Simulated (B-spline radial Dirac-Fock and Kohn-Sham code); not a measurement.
Method: Dirac-Fock ΔSCF + Breit + QED. Computed with a radial atomic solver. Electron correlation is not included.

**Question.** Identify the element and charge state from the binding energies below (tabulated ground configuration; the least bound level is included).

| level | binding energy (eV) |
| --- | --- |
| 1s | 4562.5 |
| 2s | 571.9 |
| 2p1/2 | 476.5 |
| 3s | 118.7 |
| 3p | 91.75 |

**Answer.** Sc⁴⁺: Z = 21 with 17 electrons, [Ne] 3s2 3p5. The hydrogen-like estimate √(E/Ry) = 18.3 for the K level lies 2.7 below Z; the outermost level, at 91.75 eV, fixes the charge.

**Question.** Identify the element and charge state from the binding energies below (tabulated ground configuration; the least bound level is included).

```
level  binding energy (eV)
   L3              19814.0
   M2               7971.9
   M4               6570.9
   M5               6395.5
   N1               3940.8
   N2               3774.0
   N3               3487.5
```

**Answer.** Pa⁵⁵⁺: Z = 91 with 36 electrons, [Ar] 3d10 4s2 4p6.

**Question.** An atom or ion in its tabulated ground configuration has these computed binding energies (the last is its least bound level). Which is it?

```csv
level,binding energy (eV)
1s,24442.4
2p3/2,3267.7
3s,765.0
3p1/2,654.5
4p1/2,141.5
4p3/2,136.6
4d,81.37
```

**Answer.** Pd⁵⁺: Z = 46 with 41 electrons, [Kr] 4d5. The hydrogen-like estimate √(E/Ry) = 42.4 for the K level lies 3.6 below Z (screening lowers it, relativity raises it); the outermost level, at 81.37 eV, fixes the charge.

**Question.** An atom or ion in its tabulated ground configuration has these computed binding energies (the last is its least bound level). Which is it?

```csv
level,binding energy (eV)
K,133833.8
L1,29968.1
L2,29131.1
M1,11278.4
M2,10922.3
M3,9716.6
"M4,5",9101.1
```

**Answer.** Cm⁷²⁺: Z = 96 with 24 electrons, [Ar] 3d6. The hydrogen-like estimate √(E/Ry) = 99.2 for the K level lies 3.2 above Z (screening lowers it, relativity raises it); the outermost level, at 9101.1 eV, fixes the charge.

**Question.** An atom or ion in its tabulated ground configuration has these computed binding energies (the last is its least bound level). Which is it?

```
level  binding energy (eV)
    K              13891.9
   L1               3153.0
 L2,3               3063.1
```

**Answer.** As²⁸⁺: Z = 33 with 5 electrons, [He] 2s2 2p1. The hydrogen-like estimate √(E/Ry) = 32.0 for the K level lies 1.0 below Z; the outermost level, at 3063.1 eV, fixes the charge.
